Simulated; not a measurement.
System: methyl (Z)-3-fluoroprop-2-enoate, C₄H₅FO₂, charge 0, multiplicity 1. SMILES: COC(=O)/C=C\F
Coordinates optimised at B3LYP-D3(BJ)/def2-TZVP:
```
C
O 1 1.2086
O 1 1.3430 2 123.75
C 3 1.4353 1 115.50 2 0.00
H 4 1.0861 3 105.43 1 180.00
H 4 1.0893 5 110.71 3 -119.49
H 4 1.0893 5 110.71 6 -121.01
C 1 1.4742 2 122.51 3 -180.00
C 8 1.3280 1 129.16 2 180.00
F 9 1.3311 8 124.89 1 0.00
H 8 1.0805 9 116.67 10 -180.00
H 9 1.0831 8 123.24 11 0.00
```

Property: vertical ionisation energy (to the doublet state of charge +1; each state is the SCF solution reached for its spin), in eV. Valence correlation only, unless marked. UHF or UKS for open shells. Spin-orbit coupling is left out. No relativistic terms. CBS marks a two-point X^-3 extrapolation of the correlation energy; Hartree-Fock from the larger set.

```tsv
level	program	vertical ionisation energy (eV)
r2SCAN/def2-TZVPD	unnamed code	10.01
B3LYP/def2-TZVPD	unnamed code	10.28
wB97M-V/def2-TZVPD	unnamed code	10.50
MP2/aug-cc-pVDZ	unnamed code	10.88
RI-MP2/aug-cc-pVTZ	unnamed code	11.03
RI-MP2/aug-cc-pVQZ	unnamed code	11.10
RI-MP2/CBS(aug-cc-pVTZ,aug-cc-pVQZ)	unnamed code	11.15
SCS-MP2/aug-cc-pVDZ	unnamed code	10.76
CCSD/aug-cc-pVDZ	unnamed code	10.43
```
